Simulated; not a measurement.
def2 core potentials replace the inner electrons of Sn, Te.

Species: (C6H5Sn)4Te6 (charge 0, multiplicity 1).

These are PBE-D3(BJ)/def2-SVP values and carry that method's errors. No frequencies were computed at this level.

Input:
```yaml
crystal:
  periodic: [false, false, false]
  atoms:
    - { symbol: Sn, position_ang: [1.413523, 1.458366, 1.448827] }
    - { symbol: Sn, position_ang: [1.468581, -1.416139, -1.417797] }
    - { symbol: Sn, position_ang: [-1.463346, 1.415723, -1.421242] }
    - { symbol: Sn, position_ang: [-1.4167, -1.460009, 1.443825] }
    - { symbol: Te, position_ang: [3.27043, 0.043995, 0.063052] }
    - { symbol: Te, position_ang: [-0.040305, 3.262532, -0.032223] }
    - { symbol: Te, position_ang: [-0.003674, -0.000806, 3.27105] }
    - { symbol: Te, position_ang: [-3.269399, -0.044692, 0.053697] }
    - { symbol: Te, position_ang: [0.041666, -3.264363, -0.033148] }
    - { symbol: Te, position_ang: [0.004712, 0.000777, -3.240819] }
    - { symbol: C, position_ang: [2.639587, 2.704438, 2.696068] }
    - { symbol: C, position_ang: [3.193846, 2.186981, 3.848514] }
    - { symbol: C, position_ang: [4.00624, 2.970138, 4.644365] }
    - { symbol: C, position_ang: [4.267534, 4.279627, 4.284382] }
    - { symbol: C, position_ang: [3.71277, 4.800316, 3.129612] }
    - { symbol: C, position_ang: [2.900976, 4.010214, 2.339778] }
    - { symbol: H, position_ang: [2.988306, 1.164189, 4.13024] }
    - { symbol: H, position_ang: [4.433544, 2.555276, 5.54515] }
    - { symbol: H, position_ang: [4.902833, 4.894685, 4.904563] }
    - { symbol: H, position_ang: [3.910007, 5.82205, 2.841] }
    - { symbol: H, position_ang: [2.463514, 4.416298, 1.438084] }
    - { symbol: C, position_ang: [2.699647, -2.648517, -2.67308] }
    - { symbol: C, position_ang: [2.10853, -3.397277, -3.670197] }
    - { symbol: C, position_ang: [2.87715, -4.208222, -4.481265] }
    - { symbol: C, position_ang: [4.246146, -4.270621, -4.294369] }
    - { symbol: C, position_ang: [4.840199, -3.520332, -3.296195] }
    - { symbol: C, position_ang: [4.063786, -2.712228, -2.488891] }
    - { symbol: H, position_ang: [1.039351, -3.346383, -3.816921] }
    - { symbol: H, position_ang: [2.404651, -4.789992, -5.258688] }
    - { symbol: H, position_ang: [4.850136, -4.90381, -4.927457] }
    - { symbol: H, position_ang: [5.908444, -3.56182, -3.143565] }
    - { symbol: H, position_ang: [4.525746, -2.123837, -1.707724] }
    - { symbol: C, position_ang: [-2.69116, 2.649038, -2.678915] }
    - { symbol: C, position_ang: [-4.056349, 2.708976, -2.501375] }
    - { symbol: C, position_ang: [-4.830644, 3.517641, -3.310151] }
    - { symbol: C, position_ang: [-4.233397, 4.272285, -4.30312] }
    - { symbol: C, position_ang: [-2.863343, 4.213658, -4.483366] }
    - { symbol: C, position_ang: [-2.096853, 3.40213, -3.670868] }
    - { symbol: H, position_ang: [-4.520804, 2.117216, -1.724235] }
    - { symbol: H, position_ang: [-5.89973, 3.556182, -3.162716] }
    - { symbol: H, position_ang: [-4.835717, 4.905947, -4.937326] }
    - { symbol: H, position_ang: [-2.388356, 4.798859, -5.256686] }
    - { symbol: H, position_ang: [-1.02684, 3.354211, -3.812382] }
    - { symbol: C, position_ang: [-2.646775, -2.705852, 2.687194] }
    - { symbol: C, position_ang: [-2.907155, -4.011609, 2.330135] }
    - { symbol: C, position_ang: [-3.722632, -4.801164, 3.116718] }
    - { symbol: C, position_ang: [-4.282112, -4.279936, 4.268967] }
    - { symbol: C, position_ang: [-4.021746, -2.970486, 4.629772] }
    - { symbol: C, position_ang: [-3.205646, -2.187881, 3.837181] }
    - { symbol: H, position_ang: [-2.466041, -4.418064, 1.430389] }
    - { symbol: H, position_ang: [-3.919111, -5.822878, 2.827513] }
    - { symbol: H, position_ang: [-4.920402, -4.89453, 4.886532] }
    - { symbol: H, position_ang: [-4.452718, -2.555209, 5.528617] }
    - { symbol: H, position_ang: [-3.000896, -1.16509, 4.119495] }
basis:
  gaussian: { orbitals: def2-svp }
hamiltonian:
  xc: pbe
  dispersion: d3bj
relax:
  max_steps: 150
  f_tol: 0.02
scf:
  lower_state_search: "off"
```

Output:

```
Functional definition: PBE
these checks for a lower state are left out or cut short: stability, starts, cluster_reference, orbital_swaps, neighbouring_geometries, increment
8036 factors; their error is unknown
mean field evaluation 1: about -92124.4974 eV, gradient 1.9e2 eV
mean field evaluation 2: about -86772.2166 eV, gradient 1.1e3 eV
mean field evaluation 4: about -92249.6316 eV, gradient 5.1e1 eV
mean field evaluation 8: about -92257.4358 eV, gradient 3.9e0 eV
mean field evaluation 16: about -92257.1203 eV, gradient 1.2e-1 eV
mean field -92257.12029150 eV, -3390.3866365904 hartree, gradient 4.2e-6 eV, S^2 0.000000; 0 other end points of the search recorded, 0 dependent functions left out
reference -92257.12038476 eV, -3390.3866400178 hartree; 198, 198 occupied and 498, 498 virtual orbitals, 8036 factors
relax step   1: F+E_penalty+E_count = -92260.38319000 eV  Δ(F+E_penalty+E_count) = +0.000e0 eV  max|allowed force component| = 7.996e-1 eV/Å  Δτ_max = 0.0000 Å  (26 SCF iters, accepted)
these checks for a lower state are left out or cut short: stability, starts, cluster_reference, orbital_swaps, neighbouring_geometries, increment
8036 factors; their error is unknown
mean field evaluation 32: about -92258.1937 eV, gradient 4.0e-1 eV
mean field -92257.84391434 eV, -3390.4132292392 hartree, gradient 1.1e-6 eV, S^2 0.000000; 0 other end points of the search recorded, 0 dependent functions left out
reference -92257.84401117 eV, -3390.4132327978 hartree; 198, 198 occupied and 498, 498 virtual orbitals, 8036 factors
relax step   2: F+E_penalty+E_count = -92260.94989469 eV  Δ(F+E_penalty+E_count) = -5.667e-1 eV  max|allowed force component| = 3.772e-1 eV/Å  Δτ_max = 0.1948 Å  (25 SCF iters, accepted)
these checks for a lower state are left out or cut short: stability, starts, cluster_reference, orbital_swaps, neighbouring_geometries, increment
8036 factors; their error is unknown
mean field -92257.94072320 eV, -3390.4167868993 hartree, gradient 1.3e-6 eV, S^2 0.000000; 0 other end points of the search recorded, 0 dependent functions left out
reference -92257.94082009 eV, -3390.4167904602 hartree; 198, 198 occupied and 498, 498 virtual orbitals, 8036 factors
relax step   3: F+E_penalty+E_count = -92261.08832150 eV  Δ(F+E_penalty+E_count) = -1.384e-1 eV  max|allowed force component| = 8.931e-2 eV/Å  Δτ_max = 0.0629 Å  (22 SCF iters, accepted)
these checks for a lower state are left out or cut short: stability, starts, cluster_reference, orbital_swaps, neighbouring_geometries, increment
8036 factors; their error is unknown
mean field -92257.94128471 eV, -3390.4168075346 hartree, gradient 1.2e-6 eV, S^2 0.000000; 0 other end points of the search recorded, 0 dependent functions left out
reference -92257.94138168 eV, -3390.4168110980 hartree; 198, 198 occupied and 498, 498 virtual orbitals, 8036 factors
relax step   4: F+E_penalty+E_count = -92261.09298887 eV  Δ(F+E_penalty+E_count) = -4.667e-3 eV  max|allowed force component| = 1.947e-2 eV/Å  Δτ_max = 0.0239 Å  (23 SCF iters, accepted)
Total energy: -92261.09308584 eV, -3390.5326340896 hartree
Atom 0 at     1.432655     1.531280     1.501639 Å, force    -0.005906    -0.003756     0.009043 eV/Å
Atom 1 at     1.540858    -1.437900    -1.467717 Å, force    -0.008263    -0.001650    -0.000775 eV/Å
Atom 2 at    -1.535998     1.437846    -1.471357 Å, force     0.008508     0.002330    -0.000514 eV/Å
Atom 3 at    -1.436117    -1.532746     1.496788 Å, force     0.005427     0.004361     0.009156 eV/Å
Atom 4 at     3.299066     0.074615     0.039425 Å, force     0.019258     0.005727     0.002633 eV/Å
Atom 5 at    -0.082430     3.297437     0.004447 Å, force    -0.006072     0.011819    -0.005429 eV/Å
Atom 6 at    -0.004272    -0.001238     3.317433 Å, force    -0.000034     0.000007     0.008799 eV/Å
Atom 7 at    -3.298413    -0.075138     0.030202 Å, force    -0.019241    -0.006117     0.002771 eV/Å
Atom 8 at     0.083146    -3.298191     0.003117 Å, force     0.005990    -0.012198    -0.005492 eV/Å
Atom 9 at     0.005122     0.000558    -3.277178 Å, force     0.000024    -0.000170    -0.014321 eV/Å
Atom 10 at     2.693424     2.773905     2.756910 Å, force     0.007979    -0.011582     0.004816 eV/Å
Atom 11 at     3.257842     2.238608     3.931606 Å, force     0.005805     0.011570     0.000509 eV/Å
Atom 12 at     4.085378     3.035449     4.739915 Å, force    -0.004126     0.010915     0.001559 eV/Å
Atom 13 at     4.352031     4.366138     4.379607 Å, force     0.002458    -0.008643    -0.011912 eV/Å
Atom 14 at     3.795907     4.900157     3.206240 Å, force    -0.000143    -0.003423     0.013847 eV/Å
Atom 15 at     2.968395     4.106245     2.395048 Å, force     0.001971     0.003611     0.004572 eV/Å
Atom 16 at     3.057433     1.195606     4.227485 Å, force    -0.008902    -0.005176    -0.009445 eV/Å
Atom 17 at     4.524016     2.613694     5.657216 Å, force    -0.003846    -0.005829     0.005964 eV/Å
Atom 18 at     4.997922     4.989932     5.016126 Å, force     0.004335    -0.000797    -0.001755 eV/Å
Atom 19 at     4.006681     5.941760     2.919332 Å, force    -0.004724     0.005471    -0.003003 eV/Å
Atom 20 at     2.539448     4.537380     1.475531 Å, force    -0.004017     0.001204    -0.008862 eV/Å
Atom 21 at     2.769031    -2.701840    -2.733875 Å, force    -0.019049    -0.009905    -0.007059 eV/Å
Atom 22 at     2.155129    -3.462236    -3.749433 Å, force     0.013659    -0.002298    -0.003978 eV/Å
Atom 23 at     2.933946    -4.289615    -4.575230 Å, force     0.008158     0.000416     0.000200 eV/Å
Atom 24 at     4.324223    -4.361425    -4.390950 Å, force    -0.006331     0.003648     0.008276 eV/Å
Atom 25 at     4.937640    -3.607284    -3.378019 Å, force    -0.007691    -0.006322    -0.009925 eV/Å
Atom 26 at     4.161862    -2.779323    -2.549862 Å, force     0.004488     0.001735    -0.001822 eV/Å
Atom 27 at     1.064811    -3.415360    -3.905961 Å, force    -0.002080     0.009054     0.006950 eV/Å
Atom 28 at     2.451446    -4.881714    -5.367922 Å, force    -0.008283     0.000525    -0.003216 eV/Å
Atom 29 at     4.932801    -5.009270    -5.040070 Å, force     0.000314    -0.001894    -0.000197 eV/Å
Atom 30 at     6.027013    -3.662808    -3.230194 Å, force     0.004284     0.002721     0.003040 eV/Å
Atom 31 at     4.655826    -2.194096    -1.757055 Å, force     0.005762     0.006690     0.008671 eV/Å
Atom 32 at    -2.760611     2.702696    -2.740036 Å, force     0.019474     0.009654    -0.007305 eV/Å
Atom 33 at    -4.154528     2.776512    -2.562961 Å, force    -0.004531    -0.001683    -0.001880 eV/Å
Atom 34 at    -4.927938     3.605038    -3.392765 Å, force     0.007764     0.006629    -0.009641 eV/Å
Atom 35 at    -4.311050     4.363423    -4.400402 Å, force     0.006299    -0.004056     0.007967 eV/Å
Atom 36 at    -2.919707     4.295119    -4.577872 Å, force    -0.008025    -0.000162     0.000346 eV/Å
Atom 37 at    -2.143244     3.467197    -3.750399 Å, force    -0.013912     0.002223    -0.004155 eV/Å
Atom 38 at    -4.651201     2.187912    -1.774360 Å, force    -0.005964    -0.006721     0.008663 eV/Å
Atom 39 at    -6.018180     3.657656    -3.250383 Å, force    -0.004281    -0.002533     0.003102 eV/Å
Atom 40 at    -4.917751     5.011812    -5.050734 Å, force    -0.000315     0.001730    -0.000374 eV/Å
Atom 41 at    -2.434525     4.890422    -5.366517 Å, force     0.008340    -0.000370    -0.003064 eV/Å
Atom 42 at    -1.052047     3.423117    -3.901530 Å, force     0.001970    -0.008994     0.006931 eV/Å
Atom 43 at    -2.701174    -2.775322     2.747755 Å, force    -0.007940     0.010853     0.004126 eV/Å
Atom 44 at    -2.974814    -4.107727     2.385102 Å, force    -0.002099    -0.003674     0.004934 eV/Å
Atom 45 at    -3.805568    -4.901380     3.193234 Å, force     0.000022     0.003394     0.013780 eV/Å
Atom 46 at    -4.366250    -4.367059     4.364295 Å, force    -0.002275     0.008593    -0.011869 eV/Å
Atom 47 at    -4.100859    -3.036328     4.725383 Å, force     0.004050    -0.010961     0.001456 eV/Å
Atom 48 at    -3.270117    -2.239739     3.920127 Å, force    -0.005598    -0.011246     0.000522 eV/Å
Atom 49 at    -2.542344    -4.539115     1.467351 Å, force     0.004060    -0.000997    -0.008709 eV/Å
Atom 50 at    -4.015327    -5.943021     2.905722 Å, force     0.004723    -0.005488    -0.002976 eV/Å
Atom 51 at    -5.014744    -4.990638     4.998372 Å, force    -0.004223     0.000739    -0.001717 eV/Å
Atom 52 at    -4.543032    -2.614324     5.640868 Å, force     0.003775     0.005787     0.005989 eV/Å
Atom 53 at    -3.070808    -1.196671     4.216504 Å, force     0.008972     0.005237    -0.009235 eV/Å
Dipole moment:    -0.000082    -0.000122    -0.012368 e Å
Checks for a lower state left out: stability, starts, cluster_reference, orbital_swaps, neighbouring_geometries, increment
```

Cost: about 6 core-minutes (a rough figure).
